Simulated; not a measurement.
Reaction (ligand exchange at the Si–S bond): `F[Si](Cl)(Cl)S[SiH2]Cl` + `NCF` → `FCN[SiH2]Cl` + `F[Si](S)(Cl)Cl`

Program: an electronic-structure code. Geometries: PBE0-D4/def2-TZVP. ΔE: electronic, gas phase. CBS: MP2 limit from def2 TZ/QZ plus the TZ coupled-cluster correction, frozen cores. This one scheme is used for every species. DFT in def2-TZVPP. B3LYP here is the variant with VWN-RPA as its local correlation; programs differ in this. One conformer a species, not always the lowest.

```tsv
level	ΔE (kJ/mol)
r2SCAN-D4	15.8
PBE0-D4	19.6
ωB97X-V	10.9
B2PLYP	6.4
PBE	15.7
B3LYP	3.0
HF/def2-TZVPP	-4.3
HF/def2-QZVPP	-5.6
```

Q: What does CCSD(T)/CBS give? (Estimate.)

A: the program gave: +12.5 kJ/mol. The listed levels differ from it by 3.3, 7.1, -1.6, -6.1, 3.2, -9.5, -16.8, -18.1 kJ/mol.

Largest T1 diagnostic among the species: 0.011.

The D4 term adds +10.2 kJ/mol with B3LYP and +5.8 kJ/mol with PBE0; it sums over pairs of atoms, weighted by their polarisabilities, and B3LYP, whose exchange is more repulsive, gets the larger term. In def2-TZVPP, CCSD(T) changes the Hartree–Fock value by +12.8 kJ/mol (the triples alone add +3.5 kJ/mol) and MP2 changes it by +17.7 kJ/mol.

CCSD(T)/CBS has its own doubt, a few kJ/mol and more with outer-core shells, so smaller differences from it don't rank the levels.

Wall-clock times of runs on species here (6 to 10 atoms): PBE0-D4/def2-TZVPP single point (4 runs), 1.1 to 9 s each on 2 to 4 threads, plus one NVIDIA H100 GPU for one of the runs; PBE0-D4/def2-TZVP vibrational analysis (2 runs), 32 to 76 s each on 2 to 4 threads. They ran on various AMD EPYC and Arm Neoverse processors (where recorded). Some hosts and some GPUs were shared, so the times are rough. The program was a development build.
